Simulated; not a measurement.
Input (CCSD(T)/aug-cc-pV(D+d)Z): A basis named .json is the Basis Set Exchange file of that set.

Input:
```yaml
crystal:
  periodic: [false, false, false]
  atoms:
    - {symbol: O, position_ang: [-1.26833340, -0.54710562, 0.00824721]}
    - {symbol: S, position_ang: [-0.14922914, 0.49793037, 0.02004487]}
    - {symbol: F, position_ang: [1.39270370, -0.39889344, -0.04296616]}
basis:
  gaussian:
    orbitals: aug-cc-pV_D+d_Z.json
total_charge: -1
magnetization: {spin_polarized: false}
correlation: {method: ccsd_t, electrons: outside_noble_gas}
output: {forces: true}
```

End of the output:

```
mean field evaluation 4: about -15560.2028 eV, gradient 4.7e0 eV
mean field evaluation 8: about -15560.2719 eV, gradient 1.9e-1 eV
mean field evaluation 16: about -15557.8780 eV, gradient 3.0e1 eV
mean field evaluation 32: about -15560.2723 eV, gradient 1.3e-6 eV
mean field -15560.27229557 eV, -571.8294597307 hartree, gradient 1.3e-6 eV, S^2 0.000000; 1 other end points of the search recorded, 0 dependent functions left out
7 core orbitals not correlated
reference -15560.27229557 eV, -571.8294597307 hartree; 10, 10 occupied and 61, 61 virtual orbitals, 739 factors
densities: 0.27 GiB planned
second order -15.61850059 eV of doubles, -0.00000000 eV of singles
coupled cluster: 0.20 GiB planned
cycle   1  -15.16613911 eV  change    4.5e-1 eV  update   1.4e-1
cycle   2  -15.68184831 eV  change   -5.2e-1 eV  update   4.9e-2
cycle   3  -15.82443369 eV  change   -1.4e-1 eV  update   2.4e-2
cycle   4  -15.81313092 eV  change    1.1e-2 eV  update   6.7e-3
cycle   5  -15.80837430 eV  change    4.8e-3 eV  update   3.7e-3
cycle   6  -15.81042487 eV  change   -2.1e-3 eV  update   1.4e-3
cycle   7  -15.81069637 eV  change   -2.7e-4 eV  update   6.0e-4
cycle   8  -15.81042090 eV  change    2.8e-4 eV  update   2.1e-4
cycle   9  -15.81048561 eV  change   -6.5e-5 eV  update   7.9e-5
cycle  10  -15.81053339 eV  change   -4.8e-5 eV  update   2.8e-5
cycle  11  -15.81050453 eV  change    2.9e-5 eV  update   1.1e-5
cycle  12  -15.81051123 eV  change   -6.7e-6 eV  update   4.6e-6
cycle  13  -15.81051218 eV  change   -9.5e-7 eV  update   1.6e-6
perturbative correction -0.60505743 eV, -0.0222354504 hartree
the calculation of the forces begins
Total energy: -15576.68786518 eV, -572.4327207871 hartree
Atom 0 at    -1.268333    -0.547106     0.008247 Å, force    -0.927346    -0.932411    -0.012030 eV/Å
Atom 1 at    -0.149229     0.497930     0.020045 Å, force     0.700143     1.112777     0.022950 eV/Å
Atom 2 at     1.392704    -0.398893    -0.042966 Å, force     0.227203    -0.180367    -0.010920 eV/Å
Dipole moment:     0.136196     0.236959     0.005160 e Å
```
